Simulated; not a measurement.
Species: the astatine ion At4+. Configuration: [Hg] 6p1. All-electron calculation, scalar-relativistic Kohn-Sham, r2SCAN, spin-polarised, spherical densities, finite nucleus; open shells are filled with parallel spins first (spin-orbit coupling, left out, can overturn this in heavy ions); meta-GGA in the generalised Kohn-Sham scheme; Fermi nuclear charge, rms radius 5.5391 fm. Program: a radial shooting solver on a logarithmic mesh with Libxc functionals.

Normalised radial functions P(r) = r R(r), r in bohr:

r         6p down
0.00124    0.0020
0.001667   0.0033
0.002241   0.0053
0.003014   0.0086
0.004052   0.0137
0.005447   0.0216
0.007324   0.0335
0.009926   0.0512
0.01334    0.0744
0.01794    0.1022
0.02412    0.1287
0.03243    0.1409
0.0436     0.1190
0.05862    0.0447
0.07882   -0.0751
0.106     -0.1809
0.1436    -0.1666
0.1931     0.0184
0.2596     0.2406
0.349      0.2376
0.4692    -0.0741
0.6309    -0.3991
0.8482    -0.3380
1.14       0.1425
1.533      0.6553
2.078      0.8086
2.794      0.5576
3.756      0.2203
5.05       0.0460
6.789      0.0044

6p down (empty): eigenvalue -40.790 eV, 4 radial nodes at r = 0.0660, 0.189, 0.443, 1.06 bohr, <r> = 2.14 bohr, 90 % of the charge inside 3.04 bohr.

Run time: the calculation behind this took 0.26 s of wall time on one thread (processor not recorded).
